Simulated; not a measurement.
Two isomers of C2H8OSi2: A = `C=C([SiH3])[SiH2]O`, B = `C=CO[SiH2][SiH3]`.

Calculated with an electronic-structure code (gas phase, PBE0-D4/def2-TZVP geometries, no zero-point term in ΔE). CCSD(T)/CBS adds triple-zeta CCSD(T) − MP2 to the extrapolated MP2 energy (def2 sets, frozen cores). DFT in def2-TZVPP. B3LYP here is the variant with VWN-RPA as its local correlation; programs differ in this. One conformer a species, not always the lowest.

(1) Which isomer does CCSD(T)/CBS put lower? Give the gap. (Best estimate.)

(2) Give E(B) − E(A) in kcal/mol with ωB97M-V, MP2/def2-TZVPP, PBE-D4, HF/def2-TZVPP, B3LYP, CCSD/def2-TZVPP, B3LYP-D4. (An estimate is asked.)

Largest T1 diagnostic: 0.013.

Results:

(1) The calculation gave: A, by 19.6 kcal/mol.

(2) The calculation gave: ωB97M-V 18.9, MP2/def2-TZVPP 21.9, PBE-D4 13.9, HF/def2-TZVPP 17.3, B3LYP 14.9, CCSD/def2-TZVPP 18.7, B3LYP-D4 16.2. None reverses the order clearly.

The D4 term adds +1.3 kcal/mol with B3LYP and +0.6 kcal/mol with PBE0; it sums over pairs of atoms, weighted by their polarisabilities, and B3LYP, whose exchange is more repulsive, gets the larger term. In def2-TZVPP, CCSD(T) changes the Hartree–Fock value by +1.5 kcal/mol (the triples alone add +0.2 kcal/mol) and MP2 changes it by +4.6 kcal/mol.

Wall times of runs on species here (13 atoms): PBE-D4/def2-TZVPP single point (2 runs), 2.6 to 3.3 s each; B3LYP-D4/def2-TZVPP single point (2 runs), 5.5 to 6.5 s each; PBE0-D4/def2-TZVP relaxation (2 runs), 34 to 73 s each; PBE0-D4/def2-TZVP vibrational analysis, 3.8 min. They ran on 4 threads of Arm Neoverse V1 or Arm Neoverse V2. The hosts were shared with other jobs. The program was a development build.
